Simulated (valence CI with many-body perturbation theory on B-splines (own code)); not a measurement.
**Cm24+: what the settings do**

Computed by configuration interaction combined with many-body perturbation theory (CI+MBPT): four valence electrons over a frozen Dirac-Fock core [Xe] 4f14, radial functions for each j: 6 s, 6 p, 5 d, 5 f, 1 g, with the one-electron correlation potential Σ1, the two-electron term Σ2, the three-electron term Σ3, Breit, model QED; selected CI, second order for the rest, scaled by the run's own slope (own B-spline code, finite nucleus).

No measured levels were compared; by estimate terms of the open shell hold to 2 to 4 % of their energy, and close levels can change places. Only levels of the ground parity were solved; by the run's estimate the other parity begins above the list, which can be wrong where configurations are misplaced.

The reference run has the lowest level (5d3/2^4) J=0 and an ionisation energy of 658.829 eV. Its largest variational space holds 8478 state functions.

Levels are named by their leading jj configuration (3d3/2^4 stands for four electrons in 3d with j = 3/2), which in mixed levels can hold well under half, so a name can repeat and another be missing. Letters in brackets count levels of one name in rising energy.

Changed runs:
A. orbitals per symmetry with explicit Σ2 and valence Breit (the others get mean screening factors) 5 → 3
B. QED terms on → off
C. correlating orbitals by l 3 3 3 3 1 → 3 4 5 0 3; cutoff of virtual states (hartree) 18432 → 5280
D. scale of Σ2 1 → -1 (bad on purpose)

Excitation energies of the reference run in cm⁻¹, and shifts in cm⁻¹:

```csv
Level,Reference,A,B,C,D
(5d3/2^3 5d5/2) J=1,95114,-13,-278,-55,-679
(5d3/2^3 5d5/2) J=4,120548,+18,-277,-28,+3114
(5d3/2^3 5d5/2) J=2,122685,-16,-295,-42,+1256
(5d3/2^3 5d5/2) J=3,129415,-0.8,-288,-31,+2780
(5d3/2^2 5d5/2^2) J=0 [a],208445,+28,-551,-47,-2781
(5d3/2^2 5d5/2^2) J=2 [a],210007,-0.1,-538,-63,-709
(5d3/2^2 5d5/2^2) J=4 [a],215158,+11,-556,-74,+1152
(5d3/2^2 5d5/2^2) J=3 [a],217069,-0.4,-554,-77,+1175
(5d3/2^2 5d5/2^2) J=5,227009,+21,-552,-71,+4146
(5d3/2^2 5d5/2^2) J=1,233353,+6.5,-560,-51,-239
(5d3/2^2 5d5/2^2) J=6,234484,+27,-554,-69,+5917
(5d3/2^2 5d5/2^2) J=3 [b],240966,+7.2,-549,-50,+2706
Ionisation energy (eV),658.829,+0.030,-0.067,-0.011,-3.039
```

Cost: 5 timed runs behind this took 82 s to 1.7 min of wall time each (median 88 s), on one thread of Intel Xeon Platinum 8259CL (Skylake/Cascade Lake). The hosts were shared with other jobs.
